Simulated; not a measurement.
A set of 12 reactions (ligand exchange), with CCSD(T)/CBS values in kJ/mol:

```
                                                                 reaction      ΔE
                    `[NH2][Sc]([OH])[F]` + H–F → `[OH][Sc]([F])[F]` + NH₃  -115.9
                 `C[B]([SiH3])[SnH3]` + CH₃OH → `C[O][SnH3]` + `CB[SiH3]`   -11.2
         `[Cl][Ge]([Cl])([Cl])[I]` + H–F → `[F][Ge]([Cl])([Cl])[I]` + HCl    13.3
          `C=C(F)[SiH2][O][AlH2]` + HCl → `C=C(F)[SiH2]Cl` + `[OH][AlH2]`    41.0
                         `C[SiH2]SSC` + `B[SeH]` → `B[Se][SiH2]C` + `CSS`     4.1
                            `C[SiH2]B(C)C` + `FCS` → `C[SiH2]SCF` + `CBC`   -83.6
        `O[SiH2]/C=C/Cl` + `N[SiH](O)Cl` → `O[SiH2]N[SiH](O)Cl` + `C=CCl`   -62.8
              `BC(C)(F)[SiH3]` + `C=C(S)Cl` → `BSC(=C)Cl` + `CC(F)[SiH3]`   -91.5
           `[SiH3][SnH]([Cl])[Cl]` + H₂Se → `[Cl][SnH]([Cl])[SeH]` + SiH₄   -46.7
                   `NB[S][GeH3]` + `O[SiH3]` → `NBO[SiH3]` + `[SH][GeH3]`   -51.0
                              `CO[SiH](N)Cl` + HBr → `CO[SiH](N)Br` + HCl     2.9
`[SiH3][CH2][AlH][Cl]` + `C[SiH2]O` → `C[SiH2]O[SiH3]` + `[CH3][AlH][Cl]`   -96.3
```

Program: an electronic-structure code. Geometries: PBE0-D4/def2-TZVP. ΔE: electronic, gas phase. CBS: MP2 limit from def2 TZ/QZ plus the TZ coupled-cluster correction, frozen cores. This one scheme is used for every species. DFT in def2-TZVPP. B3LYP here is the variant with VWN-RPA as its local correlation; programs differ in this. Elements past krypton have def2 core potentials. For Br, Ge, I, Sc, Se, Sn outer-core shells are correlated without core-valence functions, which leaves a few kJ/mol of doubt a bond. Scalar relativity is left out up to krypton. One conformer a species, not always the lowest. Close contacts that the SMILES don't draw, and that count in the energies: Al···F 2.08 Å in `C=C(F)[SiH2][O][AlH2]`.

(1) Give the mean, mean absolute and largest difference (level minus CCSD(T)/CBS, kJ/mol) for: PBE-D4, r2SCAN-D4, PBE0-D4, B3LYP-D4, PBE, r2SCAN, HF/def2-TZVPP, SCS-MP2/def2-TZVPP, CCSD/def2-TZVPP, CCSD(T)/def2-TZVPP, HF/def2-QZVPP, SCS-MP2/def2-QZVPP, HF/CBS(def2), CCSD/CBS(def2). (Estimate.)

The largest T1 diagnostic in the set is 0.017, for `[OH][Sc]([F])[F]` (customary mark 0.02).

CCSD(T)/CBS is a level of theory with its own doubt, and the functionals carry their triple-zeta basis error, so these figures describe this set and don't rank the functionals.

## Answers

(1) The calculation gave: 
```json
{"level": "PBE-D4", "mean": "3.1", "mean absolute": "7.4", "largest": "-16.5"}
{"level": "r2SCAN-D4", "mean": "-0.6", "mean absolute": "3.7", "largest": "-12.3"}
{"level": "PBE0-D4", "mean": "2.2", "mean absolute": "5.2", "largest": "-11.9"}
{"level": "B3LYP-D4", "mean": "-1.9", "mean absolute": "3.7", "largest": "-8.7"}
{"level": "PBE", "mean": "1.7", "mean absolute": "7.9", "largest": "-21.2"}
{"level": "r2SCAN", "mean": "-1.1", "mean absolute": "3.9", "largest": "-13.0"}
{"level": "HF/def2-TZVPP", "mean": "-10.7", "mean absolute": "11.5", "largest": "-23.7"}
{"level": "SCS-MP2/def2-TZVPP", "mean": "-2.8", "mean absolute": "3.1", "largest": "-7.0"}
{"level": "CCSD/def2-TZVPP", "mean": "-0.9", "mean absolute": "3.0", "largest": "-7.6"}
{"level": "CCSD(T)/def2-TZVPP", "mean": "0.2", "mean absolute": "2.2", "largest": "-5.9"}
{"level": "HF/def2-QZVPP", "mean": "-11.3", "mean absolute": "12.2", "largest": "-25.7"}
{"level": "SCS-MP2/def2-QZVPP", "mean": "-3.0", "mean absolute": "3.3", "largest": "-8.1"}
{"level": "HF/CBS(def2)", "mean": "-11.4", "mean absolute": "12.3", "largest": "-26.0"}
{"level": "CCSD/CBS(def2)", "mean": "-1.1", "mean absolute": "1.3", "largest": "-3.9"}
```

Wall-clock times of runs on species here (2 to 16 atoms): PBE-D4/def2-TZVPP single point (45 runs), 0.2 to 7 s each on 2 to 4 threads, plus one NVIDIA H100 GPU for 2 of the runs; B3LYP-D4/def2-TZVPP single point (45 runs), 0.25 to 12 s each on 2 to 4 threads, plus one NVIDIA H100 GPU for 2 of the runs; r2SCAN-D4/def2-TZVPP single point (45 runs), 0.5 to 11 s each on 2 to 4 threads, plus one NVIDIA H100 GPU for 2 of the runs; MP2/def2-QZVPP single point (32 runs), 3.3 to 47 s each on 2 to 4 threads, plus one NVIDIA H100 GPU for 4 of the runs; PBE0-D4/def2-TZVP relaxation (45 runs), 0.65 s to 1.9 min each on 2 to 4 threads, plus one NVIDIA H100 GPU for 4 of the runs; PBE0-D4/def2-TZVP vibrational analysis (36 runs), 1.2 s to 6.1 min each on 2 to 4 threads, plus one NVIDIA H100 GPU for 2 of the runs. They ran on various AMD EPYC, Arm Neoverse and Intel Xeon processors (where recorded). Some hosts and some GPUs were shared, so the times are rough. The program was a development build.
